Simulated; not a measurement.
Consider the ligand exchange at the Si–N bond: `OC(=S)N[SiH3]` + `CB(C)N` → `CB(C)N[SiH3]` + `NC(O)=S`.

Gas-phase electronic energies from the program, PBE0-D4/def2-TZVP geometries. CCSD(T)/CBS adds triple-zeta CCSD(T) − MP2 to the extrapolated MP2 energy (def2 sets, frozen cores). Functionals use def2-TZVPP. B3LYP here is the variant with VWN-RPA as its local correlation; programs differ in this. One conformer a species, not always the lowest.

| level | ΔE (kJ/mol) | difference from CCSD(T)/CBS |
| --- | --- | --- |
| PBE-D4 | 17.0 | 0.3 |
| r2SCAN-D4 | 14.6 | -2.1 |
| PBE0-D4 | 15.1 | -1.6 |
| B3LYP-D4 | 14.6 | -2.1 |
| ωB97X-V | 14.0 | -2.7 |
| ωB97M-V | 15.2 | -1.5 |
| B2PLYP | 15.6 | -1.1 |
| PBE | 16.9 | 0.2 |
| r2SCAN | 14.8 | -1.9 |
| PBE0 | 15.1 | -1.6 |
| B3LYP | 14.2 | -2.5 |
| HF/def2-TZVPP | 8.5 | -8.2 |
| MP2/def2-TZVPP | 17.9 | 1.2 |
| SCS-MP2/def2-TZVPP | 16.7 | 0.0 |
| CCSD/def2-TZVPP | 15.2 | -1.5 |
| CCSD(T)/def2-TZVPP | 16.9 | 0.2 |
| HF/def2-QZVPP | 8.4 | -8.3 |
| MP2/def2-QZVPP | 17.8 | 1.1 |
| SCS-MP2/def2-QZVPP | 16.4 | -0.3 |
| HF/CBS(def2) | 8.4 | -8.3 |
| MP2/CBS(def2) | 17.8 | 1.1 |
| CCSD/CBS(def2) | 15.0 | -1.7 |
| CCSD(T)/CBS | 16.7 | 0 |

Largest T1 diagnostic among the species: 0.016.

In def2-TZVPP, CCSD(T) changes the Hartree–Fock value by +8.4 kJ/mol (the triples alone add +1.7 kJ/mol) and MP2 changes it by +9.5 kJ/mol.

CCSD(T)/CBS has its own doubt, a few kJ/mol and more with outer-core shells, so smaller differences from it don't rank the levels.

Wall-clock times of runs on species here (7 to 15 atoms): PBE0-D4/def2-TZVPP single point (4 runs), 2.6 to 3.9 s each; B3LYP-D4/def2-TZVPP single point (4 runs), 3.1 to 9 s each; MP2/def2-QZVPP single point (4 runs), 14 to 42 s each; PBE0-D4/def2-TZVP vibrational analysis (3 runs), 78 s to 4.8 min each. They ran on 2 to 4 threads of Arm Neoverse V1 (where recorded). Some hosts were shared with other jobs. The program was a development build.
